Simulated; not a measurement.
Consider the substitution at a C–C bond: `CC[O][AlH2]` + `C=C[Si](N)(O)Cl` → `C=C[Si](N)(Cl)OC` + `C[O][AlH2]`.

Program: an electronic-structure code. Geometries: PBE0-D4/def2-TZVP. ΔE: electronic, gas phase. CBS: MP2 limit from def2 TZ/QZ plus the TZ coupled-cluster correction, frozen cores. One conformer a species, not always the lowest.

```tsv
level	ΔE (eV)
MP2/def2-TZVPP	0.72
SCS-MP2/def2-TZVPP	0.67
CCSD/def2-TZVPP	0.68
SCS-MP2/def2-QZVPP	0.68
```

Question: What does CCSD(T)/CBS give? (Estimate.)

Answer: The calculation gave: +0.69 eV. The listed levels differ from it by 0.03, -0.02, -0.01, -0.01 eV.

Largest T1 diagnostic among the species: 0.012.

In def2-TZVPP, CCSD(T) changes the Hartree–Fock value by +0.07 eV (the triples alone add +0.00 eV) and MP2 changes it by +0.11 eV.

CCSD(T)/CBS has its own doubt, a few kJ/mol and more with outer-core shells, so smaller differences from it don't rank the levels.

Wall-clock times of runs on species here: PBE0-D4/def2-TZVP vibrational analysis (2 runs), 27 s to 3.3 min each. They ran on 2 to 4 threads of Arm Neoverse V2 (where recorded). Some shared hosts; development build.
